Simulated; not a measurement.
Consider the ligand exchange at a B–C bond: `N=C([SiH3])BO` + `[NH2][GaH2]` → `OB[NH][GaH2]` + `N=C[SiH3]`.

Calculated with an electronic-structure code (gas phase, PBE0-D4/def2-TZVP geometries, no zero-point term in ΔE). CCSD(T)/CBS is the MP2 limit (def2-TZVPP, def2-QZVPP) plus CCSD(T) − MP2 in def2-TZVPP, frozen cores. DFT in def2-TZVPP. B3LYP here is the variant with VWN-RPA as its local correlation; programs differ in this. HSE06 is defined as in plane-wave codes. For Ga outer-core shells are correlated without core-valence functions, which leaves a few kJ/mol of doubt a bond. Scalar relativity is left out up to krypton. One conformer a species, not always the lowest. Close contacts that the SMILES don't draw, and that count in the energies: Ga···O 2.21 Å in `OB[NH][GaH2]`.

| level | ΔE (kJ/mol) | difference from CCSD(T)/CBS |
| --- | --- | --- |
| LDA (SPW92) | -90.8 | -2.6 |
| PBE-D4 | -79.6 | 8.6 |
| revPBE-D4 | -77.5 | 10.7 |
| BLYP-D4 | -77.5 | 10.7 |
| r2SCAN-D4 | -90.1 | -1.9 |
| B97M-V | -88.2 | 0.0 |
| PBE0-D4 | -87.9 | 0.3 |
| B3LYP-D4 | -85.1 | 3.1 |
| r2SCANh-D4 | -92.3 | -4.1 |
| r2SCAN0-D4 | -95.2 | -7.0 |
| HSE06-D4 | -87.8 | 0.4 |
| BHLYP-D4 | -94.1 | -5.9 |
| CAM-B3LYP-D4 | -89.9 | -1.7 |
| ωB97X-V | -89.8 | -1.6 |
| ωB97M-V | -91.8 | -3.6 |
| B2PLYP | -88.5 | -0.3 |
| PBE-QIDH | -95.0 | -6.8 |
| PBE | -79.6 | 8.6 |
| revPBE | -75.7 | 12.5 |
| BLYP | -77.1 | 11.1 |
| r2SCAN | -90.4 | -2.2 |
| PBE0 | -88.1 | 0.1 |
| r2SCANh | -92.6 | -4.4 |
| r2SCAN0 | -95.5 | -7.3 |
| HSE06 | -88.1 | 0.1 |
| BHLYP | -93.8 | -5.6 |
| CAM-B3LYP | -90.2 | -2.0 |
| LC-ωPBE | -91.8 | -3.6 |
| HF/def2-SVP | -105.9 | -17.7 |
| MP2/def2-SVP | -100.9 | -12.7 |
| CCSD/def2-SVP | -99.9 | -11.7 |
| CCSD(T)/def2-SVP | -98.1 | -9.9 |
| HF/def2-TZVPP | -98.2 | -10.0 |
| SCS-MP2/def2-TZVPP | -94.1 | -5.9 |
| CCSD/def2-TZVPP | -94.3 | -6.1 |
| HF/def2-QZVPP | -97.3 | -9.1 |
| MP2/def2-QZVPP | -91.4 | -3.2 |
| HF/CBS(def2) | -97.2 | -9.0 |
| MP2/CBS(def2) | -89.8 | -1.6 |
| CCSD/CBS(def2) | -89.7 | -1.5 |
| CCSD(T)/CBS | -88.2 | 0 |

Largest T1 diagnostic among the species: 0.014.

From r2SCAN to r2SCAN0 (25 % exact exchange), in def2-TZVPP and without D4, ΔE moves by −5.1 kJ/mol. In def2-TZVPP, CCSD(T) changes the Hartree–Fock value by +5.4 kJ/mol (the triples alone add +1.5 kJ/mol) and MP2 changes it by +3.9 kJ/mol.

CCSD(T)/CBS has its own doubt, a few kJ/mol and more with outer-core shells, so smaller differences from it don't rank the levels.

Wall times of runs on species here (6 to 11 atoms): revPBE-D4/def2-TZVPP single point (4 runs), 0.35 to 2.8 s each; PBE0-D4/def2-TZVPP single point (4 runs), 0.45 to 4 s each; r2SCAN0-D4/def2-TZVPP single point (4 runs), 0.7 to 7.5 s each; r2SCANh-D4/def2-TZVPP single point (4 runs), 0.7 to 7.5 s each; MP2/def2-QZVPP single point (3 runs), 11 to 26 s each; PBE0-D4/def2-TZVP vibrational analysis (4 runs), 11 s to 3 min each. They ran on 2 to 4 threads of various AMD EPYC and Arm Neoverse processors. The hosts were shared, so the times are rough. The program was a development build.
